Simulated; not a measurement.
Reactions of CH6GeO2 (`OC[O][GeH3]`).

Computed with an electronic-structure code on PBE0-D4/def2-TZVP structures; ΔE is electronic, products minus reactants. CCSD(T)/CBS adds triple-zeta CCSD(T) − MP2 to the extrapolated MP2 energy (def2 sets, frozen cores). This one scheme is used for every species. DFT in def2-TZVPP. B3LYP here is the variant with VWN-RPA as its local correlation; programs differ in this. Open shells (•) are unrestricted, without spin–orbit coupling. def2 core potentials past Kr. For Ge, I outer-core shells are correlated without core-valence functions, which leaves a few kJ/mol of doubt a bond. Scalar relativity is left out up to krypton. One conformer a species, not always the lowest.

| reaction | B3LYP-D4 (kJ/mol) | ωB97X-V (kJ/mol) | ωB97M-V (kJ/mol) | B2PLYP (kJ/mol) | CCSD(T)/CBS(def2) (kJ/mol) |
| --- | --- | --- | --- | --- | --- |
| `OC[O][GeH3]` → `[CH2]O`• + `[O][GeH3]`• | 392 | 413 | 416 | 404 | 427 |
| `OC[O][GeH3]` + NH₃ → `NC[O][GeH3]` + H₂O | -11 | -10 | -11 | -11 | -15 |
| `OC[O][GeH3]` + `[SiH3][SiH2]S` → `[SiH3][SiH2][S][GeH3]` + `OCO` | -40 | -37 | -40 | -35 | -42 |
| `OC[O][GeH3]` + `BOCCO` → `BO[CH2][GeH3]` + `OCOCO` | 55 | 56 | 55 | 59 | 58 |
| `OC[O][GeH3]` + H₂O → `OCO` + `[OH][GeH3]` | -8 | -9 | -9 | -10 | -4 |
| `OC[O][GeH3]` + `PS` → `OCSP` + `[OH][GeH3]` | -15 | -12 | -15 | -13 | -18 |
| `OC[O][GeH3]` + HI → `[GeH3][I]` + `OCO` | -70 | -69 | -72 | -69 | -72 |
| `OC[O][GeH3]` → `OCO` + `[GeH2]` | 166 | 188 | 171 | 175 | 180 |
| `OC[O][GeH3]` + `CN([SiH3])CN` → `C[N]([SiH3])[GeH3]` + `NCOCO` | 27 | 25 | 25 | 27 | 24 |
| `OC[O][GeH3]` + H₂ → `C[O][GeH3]` + H₂O | -69 | -67 | -69 | -72 | -75 |

Largest T1 diagnostic: 0.016, for `[CH2]O`•.

Wall-clock times of runs on species here (2 to 15 atoms): PBE0-D4/def2-TZVPP single point (23 runs), 0.05 to 20 s each; B97M-V/def2-TZVPP single point (16 runs), 0.15 to 23 s each; PBE0-D4/def2-TZVP relaxation (23 runs), 0.15 s to 3 min each; CCSD(T)/def2-TZVPP single point (23 runs), 0.1 s to 8.2 min each. They ran on 2 to 4 threads of various AMD EPYC, Arm Neoverse and Intel Xeon processors (where recorded). Some hosts were shared, and the program was a development build.
